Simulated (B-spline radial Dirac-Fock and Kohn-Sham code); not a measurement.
**Two-hole binding energies of Ra⁴⁺**

System: radium as Ra⁴⁺, [Xe] 4f14 5d10 6s2 6p4.

Method: multi-electron Dirac-Fock with separately optimised hole states, Breit and Lamb-shift corrections added in first order. Computed with a radial finite-basis atomic code. U is the two-hole binding energy less the two single-hole energies, the effective repulsion of the holes after relaxation. Each two-hole energy is an average over J within one jj subconfiguration.

```tsv
holes	E(a) (eV)	E(b) (eV)	E(ab) (eV)	U (eV)
1s⁻²	103956.9	103956.9	209780.7	1866.9
1s⁻¹ 3p3/2⁻¹	103956.9	3839.1	107936.2	140.2
1s⁻¹ 3d5/2⁻¹	103956.9	3155.2	?	?
2s⁻¹ 2p1/2⁻¹	19286.3	18531.6	38105.6	287.8
2p1/2⁻²	18531.6	18531.6	37455.8	392.7
2s⁻¹ 3p3/2⁻¹	19286.3	3839.1	23241.3	115.9
2s⁻¹ 3d5/2⁻¹	19286.3	3155.2	22566.7	125.2
2p1/2⁻¹ 3d3/2⁻¹	18531.6	3297.9	21960.1	130.6
2p1/2⁻¹ 3d5/2⁻¹	18531.6	3155.2	21815.6	128.8
3d3/2⁻²	3297.9	3297.9	6695.2	99.5
3d3/2⁻¹ 3d5/2⁻¹	3297.9	3155.2	6552.1	99.0
4d5/2⁻²	655.4	655.4	1349.3	38.6
5p1/2⁻²	245.7	245.7	515.8	24.3
5d3/2⁻²	118.7	118.7	256.9	19.4
```

Question: Give the missing two-hole energy and U.

Answer: E(ab) = 107240.0 eV and U = 127.9 eV.

Run: 79 s of CPU time on 1 thread of Intel(R) Xeon(R) Platinum 8375C CPU @ 2.90GHz (shared host), peak memory 0.65 GiB.
